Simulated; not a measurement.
Species: Ba. Configuration: [Xe] 6s2 (the NIST ground configuration). All-electron calculation, Dirac Kohn-Sham, exchange-only LDA, spin-unpolarised, spherical densities, point nucleus. Program: a radial shooting solver on a logarithmic mesh with Libxc functionals.

Normalised radial functions P(r) = r R(r) (large component), r in bohr:

r	5p1/2	6s1/2	5d5/2
0.001949	0.0037	0.0163	0.0000
0.002269	0.0045	0.0184	0.0000
0.002663	0.0056	0.0208	0.0000
0.0031	0.0069	0.0232	0.0000
0.003638	0.0087	0.0260	0.0000
0.004236	0.0108	0.0287	0.0000
0.004971	0.0136	0.0317	0.0001
0.005787	0.0170	0.0345	0.0001
0.006736	0.0212	0.0372	0.0002
0.007905	0.0268	0.0396	0.0003
0.009203	0.0335	0.0415	0.0004
0.0108	0.0421	0.0426	0.0006
0.01257	0.0521	0.0426	0.0009
0.01464	0.0642	0.0412	0.0014
0.01718	0.0792	0.0377	0.0021
0.02	0.0957	0.0322	0.0032
0.02347	0.1152	0.0236	0.0048
0.02732	0.1351	0.0128	0.0071
0.0318	0.1553	-0.0005	0.0103
0.03732	0.1749	-0.0168	0.0150
0.04345	0.1893	-0.0331	0.0211
0.05099	0.1964	-0.0496	0.0299
0.05936	0.1913	-0.0620	0.0406
0.06965	0.1689	-0.0688	0.0548
0.08109	0.1281	-0.0663	0.0710
0.0944	0.0669	-0.0531	0.0890
0.1108	-0.0170	-0.0269	0.1087
0.129	-0.1074	0.0074	0.1254
0.1513	-0.1991	0.0475	0.1374
0.1762	-0.2641	0.0810	0.1392
0.2051	-0.2875	0.0999	0.1273
0.2407	-0.2497	0.0946	0.0966
0.2802	-0.1485	0.0615	0.0491
0.3288	0.0144	0.0016	-0.0169
0.3828	0.1918	-0.0657	-0.0874
0.4492	0.3530	-0.1250	-0.1570
0.523	0.4324	-0.1489	-0.2043
0.6088	0.4043	-0.1269	-0.2204
0.7145	0.2497	-0.0544	-0.1946
0.8318	0.0085	0.0451	-0.1287
0.9761	-0.2902	0.1515	-0.0229
1.136	-0.5549	0.2225	0.0989
1.323	-0.7485	0.2399	0.2260
1.552	-0.8417	0.1889	0.3484
1.807	-0.8216	0.0807	0.4409
2.121	-0.7096	-0.0734	0.5044
2.469	-0.5548	-0.2292	0.5301
2.874	-0.3914	-0.3659	0.5250
3.373	-0.2421	-0.4666	0.4931
3.927	-0.1369	-0.5101	0.4450
4.608	-0.0659	-0.4999	0.3824
5.364	-0.0286	-0.4447	0.3164
6.295	-0.0100	-0.3553	0.2456
7.329	-0.0031	-0.2596	0.1820
8.532	-0.0008	-0.1708	0.1262
10.01	-0.0001	-0.0972	0.0793
11.66	0.0000	-0.0501	0.0469
13.68	0.0000	-0.0215	0.0245
15.92	0.0000	-0.0082	0.0119

5p1/2: eigenvalue -19.067 eV, 3 radial nodes at r = 0.107, 0.325, 0.836 bohr, <r> = 1.87 bohr, 90 % of the charge inside 2.74 bohr. 6s1/2: eigenvalue -2.580 eV, 5 radial nodes at r = 0.0316, 0.125, 0.330, 0.779, 1.97 bohr, <r> = 4.88 bohr, 90 % of the charge inside 7.23 bohr. 5d5/2 (empty): eigenvalue -1.175 eV, 2 radial nodes at r = 0.316, 1.01 bohr, <r> = 3.80 bohr, 90 % of the charge inside 6.30 bohr.

Cost: the run behind this took 0.2 s on one thread (processor not recorded).
